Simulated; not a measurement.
# Ligand exchange: CBrCl2F + Cd(CH3)Br → C2H3Cl2F + CdBr2

Species: CBrCl2F (bromodichlorofluoromethane) `FC(Cl)(Cl)Br`, singlet; Cd(CH3)Br, singlet; C2H3Cl2F (1,1-dichloro-1-fluoroethane) `CC(F)(Cl)Cl`, singlet; CdBr2 `[Br][Cd][Br]`, singlet. The partners trade Br for CH3: C–Br and Cd–CH3 bonds give way to C–CH3 and Cd–Br.

Shapes, held fixed at every level: PBE0-D4/def2-TZVP. Programs: an electronic-structure code. The zero-point and thermal change to 298 K, harmonic and unscaled (PBE0-D4/def2-TZVP), is +8.7 kJ/mol.

```json
{"level": "HF/def2-SVP", "kind": "Hartree–Fock", "ΔH(298 K) (kJ/mol)": "-282.4", "less CCSD(T)/def2-TZVPP": "-80.5", "core time (sum over the molecules)": "–"}
{"level": "HF/def2-TZVPP", "kind": "Hartree–Fock", "ΔH(298 K) (kJ/mol)": "-268.0", "less CCSD(T)/def2-TZVPP": "-66.1", "core time (sum over the molecules)": "–"}
{"level": "r2SCAN-D4/def2-TZVPP", "kind": "meta-GGA", "ΔH(298 K) (kJ/mol)": "-203.0", "less CCSD(T)/def2-TZVPP": "-1.1", "core time (sum over the molecules)": "30 s"}
{"level": "PBE0-D4/def2-TZVPP", "kind": "global hybrid", "ΔH(298 K) (kJ/mol)": "-206.4", "less CCSD(T)/def2-TZVPP": "-4.5", "core time (sum over the molecules)": "19 s"}
{"level": "r2SCAN0-D4/def2-TZVPP", "kind": "global hybrid", "ΔH(298 K) (kJ/mol)": "-217.7", "less CCSD(T)/def2-TZVPP": "-15.8", "core time (sum over the molecules)": "32 s"}
{"level": "wB97X-V/def2-TZVPP", "kind": "range-separated hybrid", "ΔH(298 K) (kJ/mol)": "-213.1", "less CCSD(T)/def2-TZVPP": "-11.2", "core time (sum over the molecules)": "47 s"}
{"level": "B2PLYP/def2-TZVPP", "kind": "double hybrid", "ΔH(298 K) (kJ/mol)": "-203.8", "less CCSD(T)/def2-TZVPP": "-1.9", "core time (sum over the molecules)": "32 s"}
{"level": "CCSD(T)/def2-TZVPP", "kind": "coupled cluster or CI", "ΔH(298 K) (kJ/mol)": "-201.9", "less CCSD(T)/def2-TZVPP": "0.0", "core time (sum over the molecules)": "6.6 min"}
```

The highest level, CCSD(T)/def2-TZVPP, gives ΔH(298 K) = -201.9 kJ/mol; the levels span -282.4 to -201.9. The column of differences is taken from that level and isn't an error. No measured value is set beside it here. For atoms past krypton def2 sets carry core potentials with scalar relativity. Relativity is left out for Br. Outer-core shells of Br, Cd are correlated, in sets that cover them unevenly. Core time is wall time times threads, on shared x86 and Arm servers, and rough.

Cost: 32 timed runs behind this (inputs of 3 to 8 atoms) needed 0.9 to 52 s of wall time each (median 2.2 s), on 2 to 4 threads of Arm Neoverse V2 or Intel Xeon 6975P-C (where recorded). For example: PBE0-D4/def2-TZVPP single point (4 runs), 0.9 to 1.4 s each; CCSD(T)/def2-SVP single point (4 runs), 1.4 to 3.7 s each; r2SCAN-D4/def2-TZVPP single point (4 runs), 1.3 to 2.4 s each; wB97X-V/def2-TZVPP single point (4 runs), 2.1 to 3.8 s each; CCSD(T)/def2-TZVPP single point (4 runs), 7 to 50 s each; PBE0-D4/def2-TZVP vibrational analysis (4 runs), 11 to 52 s each. The times give a sense of scale, and aren't a controlled comparison. Some hosts were shared, so the times are rough. The program was a development build.
